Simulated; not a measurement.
Ionisation ladder of uranium, from U32+ to U42+. Each ion is in the ground configuration listed by NIST, and IE = E(next ion) - E(this ion). All-electron calculation, scalar-relativistic Kohn-Sham, PBE, spin-polarised, spherical densities, point nucleus; open shells are filled with parallel spins first (spin-orbit coupling, left out, can overturn this in heavy ions). Program: a radial shooting solver on a logarithmic mesh with Libxc functionals.

[
 {"species": "U32+", "configuration": "[Kr] 4d10 4f14", "E (hartree)": "-27501.5045", "IE, Delta-SCF (eV)": "1295.7", "-e(HOMO) (eV)": "1265.1", "HOMO": "4f", "IE, NIST (eV)": "1210", "kind": "theory", "error (eV)": "+85.7"},
 {"species": "U33+", "configuration": "[Kr] 4d10 4f13", "E (hartree)": "-27453.8868", "IE, Delta-SCF (eV)": "1358.6", "-e(HOMO) (eV)": "1327.4", "HOMO": "4f down", "IE, NIST (eV)": "1290", "kind": "theory", "error (eV)": "+68.6"},
 {"species": "U34+", "configuration": "[Kr] 4d10 4f12", "E (hartree)": "-27403.9590", "IE, Delta-SCF (eV)": "1422.5", "-e(HOMO) (eV)": "1390.8", "HOMO": "4f down", "IE, NIST (eV)": "1370", "kind": "theory", "error (eV)": "+52.5"},
 {"species": "U35+", "configuration": "[Kr] 4d10 4f11", "E (hartree)": "-27351.6839", "IE, Delta-SCF (eV)": "1487.3", "-e(HOMO) (eV)": "1455.2", "HOMO": "4f down", "IE, NIST (eV)": "1440", "kind": "theory", "error (eV)": "+47.3"},
 {"species": "U36+", "configuration": "[Kr] 4d10 4f10", "E (hartree)": "-27297.0254", "IE, Delta-SCF (eV)": "1553.2", "-e(HOMO) (eV)": "1520.6", "HOMO": "4f down", "IE, NIST (eV)": "1520", "kind": "theory", "error (eV)": "+33.2"},
 {"species": "U37+", "configuration": "[Kr] 4d10 4f9", "E (hartree)": "-27239.9481", "IE, Delta-SCF (eV)": "1619.9", "-e(HOMO) (eV)": "1586.9", "HOMO": "4f down", "IE, NIST (eV)": "1590", "kind": "theory", "error (eV)": "+29.9"},
 {"species": "U38+", "configuration": "[Kr] 4d10 4f8", "E (hartree)": "-27180.4177", "IE, Delta-SCF (eV)": "1687.6", "-e(HOMO) (eV)": "1654.1", "HOMO": "4f down", "IE, NIST (eV)": "1670", "kind": "theory", "error (eV)": "+17.6"},
 {"species": "U39+", "configuration": "[Kr] 4d10 4f7", "E (hartree)": "-27118.4010", "IE, Delta-SCF (eV)": "1773.1", "-e(HOMO) (eV)": "1738.7", "HOMO": "4f up", "IE, NIST (eV)": "1750", "kind": "theory", "error (eV)": "+23.1"},
 {"species": "U40+", "configuration": "[Kr] 4d10 4f6", "E (hartree)": "-27053.2416", "IE, Delta-SCF (eV)": "1843.7", "-e(HOMO) (eV)": "1808.8", "HOMO": "4f up", "IE, NIST (eV)": "1830", "kind": "theory", "error (eV)": "+13.7"},
 {"species": "U41+", "configuration": "[Kr] 4d10 4f5", "E (hartree)": "-26985.4873", "IE, Delta-SCF (eV)": "1915.2", "-e(HOMO) (eV)": "1880.0", "HOMO": "4f up", "IE, NIST (eV)": "1910", "kind": "theory", "error (eV)": "+5.2"},
 {"species": "U42+", "configuration": "[Kr] 4d10 4f4", "E (hartree)": "-26915.1033", "IE, Delta-SCF (eV)": "1987.7", "-e(HOMO) (eV)": "1952.0", "HOMO": "4f up", "IE, NIST (eV)": "1990", "kind": "theory", "error (eV)": "-2.3"}
]

Reference values: NIST Atomic Spectra Database (exp. = measured, semi-emp. = semi-empirical, theory = theoretical value adopted there). The ionisation energy per charge of the ion left behind rises most, in proportion, at U39+ ([Kr] 4d10 4f7), from 43.271 to 44.327 eV. Open shells are spherical and high-spin; term and fine-structure splittings are not resolved. Spin-orbit splitting is averaged out at the scalar-relativistic level.

Run times: 12 timed runs behind this took 0.23 to 3.3 s of wall time each (median 0.24 s), on one thread (processor not recorded).
